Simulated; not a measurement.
`C[Si]1(N)CO1` + H₂O → `N[Si]1(O)CO1` + CH₄ at 400 K and 1 bar (formal hydrolysis of the Si–C bond).

Isolated molecules relaxed with PBE0-D4/def2-TZVP; ΔE leaves out vibrations. CCSD(T)/CBS is the MP2 limit (def2-TZVPP, def2-QZVPP) plus CCSD(T) − MP2 in def2-TZVPP, frozen cores. This one scheme is used for every species. Each species was taken in one conformer, which may not be the lowest.

| species | CCSD(T)/CBS energy (Eh) | H − E (kJ/mol) | S (J/(mol·K)) |
| --- | --- | --- | --- |
| `C[Si]1(N)CO1` | -499.31155 | 281.3 | 381.7 |
| H₂O | -76.37941 | 69.8 | 198.6 |
| `N[Si]1(O)CO1` | -535.26988 | 220.3 | 367.7 |
| CH₄ | -40.46206 | 131.3 | 197.2 |

H − E and S are ideal-gas, rigid-rotor, harmonic terms from PBE0-D4/def2-TZVP, for one conformer and one mirror image of each species. 1 Eh = 2625.50 kJ/mol, R = 8.31446 J/(mol·K).

**Question.** By hand: ΔE, ΔH, ΔS and ΔG.

**Answer.** ΔE = (-535.26988) + (-40.46206) − (-499.31155) − (-76.37941) = -0.04098 Eh = -107.6 kJ/mol. Δ(H − E) = 220.3 + 131.3 − 281.3 − 69.8 = 0.5, so ΔH = -107.1 kJ/mol. ΔS = 367.7 + 197.2 − 381.7 − 198.6 = -15.4 J/(mol·K). ΔG = -107.1 − 400 × (-15.4)/1000 = -100.9 kJ/mol.

**Question.** By hand: the equilibrium constant, and the temperature at which ΔG would vanish if ΔH and ΔS stayed fixed.

**Answer.** log₁₀ K = −ΔG/(RT ln 10) = 13.2. ΔG = 0 at ΔH/ΔS = 6955 K, far beyond where these terms or the molecules hold.

ΔH outweighs TΔS. A doubt of 5 kJ/mol in ΔE shifts log₁₀ K by 0.7 here. Other conformers and mirror images would add mixing entropy, several J/(mol·K) or more a flexible species. These are equilibria of isolated gas molecules and say nothing of rates. Largest T1 diagnostic: 0.012 (customary marks: 0.02 for closed shells, 0.045 for open ones).

Wall times of runs on species here (3 to 12 atoms): PBE0-D4/def2-TZVPP single point (4 runs), 0.2 to 3 s each on 2 to 4 threads; MP2/def2-QZVPP single point (2 runs), 17 to 24 s each on 4 threads; PBE0-D4/def2-TZVP relaxation (4 runs), 0.8 to 56 s each on 2 to 4 threads; PBE0-D4/def2-TZVP vibrational analysis (4 runs), 0.8 s to 2.7 min each on 2 to 4 threads. They ran on Arm Neoverse V1 or Intel Xeon Platinum 8375C (where recorded). Some hosts were shared with other jobs. The program was a development build.
